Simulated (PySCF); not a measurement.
# Removing an electron from (H2In-mu-TeMe)2

Compound: (H2In-mu-TeMe)2, C2H10In2Te2.
Geometry (PBE0-D3(BJ)/def2-SVP, Å), atoms numbered from 1 in this order:
```
atom  x, y, z in Å
In1    1.4002   -1.1714    0.5850
H2     0.8306   -2.6547    1.2625
H3     2.9985   -0.5718    0.3268
Te4   -0.0619   -0.9913   -1.9068
C5    -1.5346   -2.4867   -1.3575
In6   -1.4142    1.1806   -0.5512
H7    -0.8720    2.6652   -1.2446
H8    -2.9971    0.5433   -0.2848
Te9    0.0589    1.0073    1.9345
C10    1.5383    2.4770    1.3478
H11   -1.1544   -3.0655   -0.5069
H12   -1.6890   -3.1388   -2.2255
H13   -2.4699   -1.9816   -1.0872
H14    2.4797    2.2385    1.8572
H15    1.1752    3.4650    1.6563
H16    1.6774    2.4511    0.2606
```

Level: PBE0/def2-SVPD (PySCF). Frontier orbitals with their largest atomic shares (Löwdin; up to four atoms above 4 %):

```csv
orbital,ε (eV),main atoms
HOMO−3,-7.83,"Te9 25 %, Te4 25 %, In1 13 %, In6 13 %"
HOMO−2,-7.48,"Te9 33 %, Te4 32 %, In6 11 %, In1 11 %"
HOMO−1,-6.76,"Te4 26 %, Te9 25 %, In6 12 %, In1 12 %"
HOMO,-6.66,?
LUMO,-1.07,"Te4 22 %, Te9 21 %, In6 18 %, In1 17 %"
LUMO+1,-1.02,"Te9 25 %, Te4 22 %, In1 13 %, In6 13 %"
LUMO+2,-0.77,"Te9 28 %, Te4 27 %, C10 10 %, In1 8 %"
```

Task: What vertical ionisation energy does ΔSCF give, and how far is −ε(HOMO) from it?

Result: ΔSCF: 8.15 eV (786 kJ/mol; threshold wavelength 152 nm); ⟨S²⟩ of the doublet left behind is 0.761, against 0.75 for a pure doublet. −ε(HOMO) is 6.66 eV, 1.49 eV below it. In exact Kohn–Sham theory the two would be equal; PBE0 (global hybrid, 25 % exact exchange) falls short of its own ΔSCF value by 18 %. Holes in the HOMO−1 and HOMO−2 were tried too where these lie within 1.2 eV of the HOMO; the lowest converged state counts.

Task: On which atoms does the HOMO lie?

Result: Te4 (tellurium bonded to C and 2 In) 38 %, Te9 (tellurium bonded to C and 2 In) 38 %, In1 (indium bonded to 2 Te and 2 H) 6 %, In6 (indium bonded to 2 Te and 2 H) 6 %, so no atom holds as much as 40 %. The HOMO−1 lies 0.10 eV lower.

Task: What kinetic energy would electrons from this vertical process carry with Lyman-α light (10.199 eV)?

Result: 10.20 − 8.15 = 2.05 eV.

Task: Shift the occupied levels rigidly so that −ε(HOMO) equals the ΔSCF value. What binding energies result?

Result: The shift is +1.49 eV: HOMO 8.15, HOMO−1 8.25, HOMO−2 8.97, HOMO−3 9.32 eV. A rigid shift is only a rough guide to the deeper ionisations.

Task: What total energies stand behind the ΔSCF value?

Result: E(N) = -998.44369 Eh and E(N − 1) = -998.14423 Eh at the same geometry, 0.29946 Eh apart.

One conformer (not necessarily the lowest) at the PBE0-D3(BJ)/def2-SVP geometry, without solvent, vibrations or thermal averaging. Atoms past krypton carry effective core potentials; spin–orbit coupling is left out.

A run of the TDDFT PBE0/def2-SVPD calculation behind this (16 atoms in its input) took 4.7 min of wall time on one thread of Intel Xeon 6975P-C, with a peak memory of 1.4 GiB. The host was shared with other jobs, which can slow a run.
